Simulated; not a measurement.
Program: an electronic-structure code.

The input (input.yaml):

```yaml
crystal:
  periodic: [false, false, false]
  atoms:
    - { symbol: Sn, position_ang: [-0.15748, 0.175339, -0.159992] }
    - { symbol: O, position_ang: [0.114582, -0.176818, 1.818935] }
    - { symbol: H, position_ang: [-0.700872, -0.215146, 2.334347] }
    - { symbol: H, position_ang: [1.438547, 0.351978, -0.714119] }
    - { symbol: H, position_ang: [-1.074842, 1.61779, -0.233342] }
    - { symbol: H, position_ang: [-0.999144, -1.16111, -0.808622] }
    - { symbol: Br, position_ang: [1.73581, -2.770933, 1.99382] }
    - { symbol: H, position_ang: [0.9689, -1.493701, 2.040573] }
magnetization:
  spin_polarized: true
  initial_magnetization: 1
basis:
  gaussian: { orbitals: def2-SVP }
hamiltonian:
  xc: pbe0
neb:
  order_check: false
  images: 7
  f_tol: 0.03
  max_iterations: 8
  initial_path: linear
  final_atoms:
    - { symbol: Sn, position_ang: [0.42636044, -0.1507654, -0.3487543] }
    - { symbol: O, position_ang: [-0.67499842, -0.38075793, 2.4462123] }
    - { symbol: H, position_ang: [-1.18726401, -1.19708935, 2.47453724] }
    - { symbol: H, position_ang: [1.19239354, -0.11486665, -1.88599874] }
    - { symbol: H, position_ang: [0.37877247, 1.40201927, 0.34231405] }
    - { symbol: H, position_ang: [-1.05342419, -0.98936848, -0.45684098] }
    - { symbol: Br, position_ang: [2.03168994, -1.57064156, 0.9994144] }
    - { symbol: H, position_ang: [0.21197124, -0.6711309, 2.70071603] }
```

Run as:

```bash
$ dft run input.yaml --threads 2 --pin off --max-ram 3072MiB --backend cpu --events-out ev --progress --plain --runs-dir out
```

Problem. What happens when this is run?

Solution. The program refused the input.

```
Error: a molecule whose nuclei and cores have a total charge of 70 cannot have a net charge of 0 together with 1 unpaired electrons
```

The PBE0/def2-SVP path search behind this (8 atoms in its input) lasted 0.03 s of wall time on 2 threads of Arm Neoverse V1. The host was shared, and the program was a development build.
